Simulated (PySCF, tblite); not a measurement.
Isomers of C6H9FN (doublet state). Computed values, GFN2-xTB/tblite, gas phase, harmonic and unscaled. This tight-binding method is rough: wavenumbers can miss measured ones by several per cent, in bad cases by 10 to 20. One conformer each. Open shells enter through the occupations alone, without spin polarisation, and single modes of such species can be off by tens of per cent.

Electronic energies: B3LYP/pcH-1 single points on the GFN2-xTB geometries (PySCF, gas phase).

```csv
SMILES,"electronic energy, lowest = 0 (kcal/mol)"
C[C@@H]1CC=C(F)[C@@H]1[NH],10.2
[CH2]C[C@@H]1C=NC[C@@H]1F,7.7
[CH2]C[C@@](C)(C#N)CF,1.7
[H]/N=C1/[C@H](F)[CH]C[C@H]1C,0.0
CC/N=C1/CC[C]1F,9.2
CC/N=C1/C[CH][C@H]1F,26.1
```

Task: How do GFN2-xTB zero-point energies change the relative energies?

Result: 
```
                       SMILES  ZPE (kcal/mol)  of it from modes above 1550 cm⁻¹  electronic (kcal/mol)  with ZPE, lowest = 0 (kcal/mol)  lowest mode (cm⁻¹)  rings
[H]/N=C1/[C@H](F)[CH]C[C@H]1C            85.3                              41.4                    0.0                              0.0                  54      1
        [CH2]C[C@@](C)(C#N)CF            83.7                              42.4                    1.7                              0.1                  85      0
    [CH2]C[C@@H]1C=NC[C@@H]1F            84.8                              41.1                    7.7                              7.2                  46      1
              CC/N=C1/CC[C]1F            85.5                              40.7                    9.2                              9.4                  24      1
   C[C@@H]1CC=C(F)[C@@H]1[NH]            85.3                              41.3                   10.2                             10.1                  64      1
         CC/N=C1/C[CH][C@H]1F            84.4                              41.0                   26.1                             25.1                  39      1
```

The zero-point energies span 1.8 kcal/mol, from `[CH2]C[C@@](C)(C#N)CF` to `CC/N=C1/CC[C]1F`. The order is unchanged.

Task: And how do the electronic energies of GFN2-xTB itself compare?

Result: `[H]/N=C1/[C@H](F)[CH]C[C@H]1C` 3.3; `[CH2]C[C@@](C)(C#N)CF` 21.7; `[CH2]C[C@@H]1C=NC[C@@H]1F` 6.4; `CC/N=C1/CC[C]1F` 0.0; `C[C@@H]1CC=C(F)[C@@H]1[NH]` 11.7; `CC/N=C1/C[CH][C@H]1F` 18.5 kcal/mol, lowest = 0. Against the energies above, taken from the same isomer `[H]/N=C1/[C@H](F)[CH]C[C@H]1C`, the largest difference is 16.7 kcal/mol.

Task: What do entropy and thermal enthalpy add at 298.15 K and 1 bar (rigid rotor, harmonic oscillator, one conformer each)?

Result: 
```
                       SMILES  point group  symmetry number  S (cal/(mol K))  H − H(0) (kcal/mol)  ZPE + H − H(0) − TS (kcal/mol)
[H]/N=C1/[C@H](F)[CH]C[C@H]1C           C1                1             90.5                 5.82                            64.2
        [CH2]C[C@@](C)(C#N)CF           C1                1             97.8                 6.86                            61.4
    [CH2]C[C@@H]1C=NC[C@@H]1F           C1                1             92.5                 5.93                            63.1
   C[C@@H]1CC=C(F)[C@@H]1[NH]           C1                1             89.3                 5.77                            64.4
         CC/N=C1/C[CH][C@H]1F           C1                1             94.8                 6.18                            62.3
```

S holds R ln(2S + 1) for the spin.

Not tabulated: `CC/N=C1/CC[C]1F` (lowest mode only 24 cm⁻¹).

Wall time of the runs with 17 atoms in the input: PySCF (6 runs), 65 s to 3.1 min each. They ran on one thread of various AMD EPYC, Arm Neoverse and Intel Xeon processors. The times give a sense of scale. The hosts were shared, so the times are rough.
